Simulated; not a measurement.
# Worked example: C2H8GeSe + C2H9AlN2 → GeH2(CH3)(SeH) + C3H11AlN2

Gas-phase species: C2H8GeSe `[CH3][GeH2][Se]C`, singlet; C2H9AlN2 `C[CH2][Al]([NH2])[NH2]`, singlet; GeH2(CH3)(SeH), singlet; C3H11AlN2 `C[CH](C)[Al]([NH2])[NH2]`, singlet. The partners trade CH3 for H: Se–CH3 and C–H bonds give way to Se–H and C–CH3.

Shapes, held fixed at every level: PBE0-D4/def2-TZVP. Flexible molecules stand in one conformer, not always the lowest. Programs: an electronic-structure code. Electronic energies: no zero-point or thermal term.

At MP2/def2-TZVPP; 1 Eh = 2625.50 kJ/mol:

| species | energy (Eh) |
| --- | --- |
| C2H8GeSe | -4556.559464 |
| C2H9AlN2 | -432.833455 |
| GeH2(CH3)(SeH) | -4517.338433 |
| C3H11AlN2 | -472.052961 |

Q: Work out ΔE of the reaction at this level.

A: 
1. Products less reactants: (-4517.338433) + (-472.052961) − [(-4556.559464) + (-432.833455)] = 0.001525 Eh = +4.0 kJ/mol.

Other levels give -15.4 (CCSD/def2-SVP) to +2.0 kJ/mol (r2SCAN-D4/def2-TZVPP). No measured value is set beside it here. Relativity is left out for Ge, Se. Outer-core shells of Ge, Se are correlated, in sets that cover them unevenly. The levels disagree on the sign, so it isn't settled.

Run times: 27 timed runs behind this (inputs of 9 to 17 atoms) took 0.65 s to 7.1 min of wall time each (median 7 s), on 2 to 4 threads of Arm Neoverse V1 (where recorded), plus one NVIDIA H100 GPU for 2 of the runs. Some hosts and some GPUs were shared with other jobs. The program was a development build.
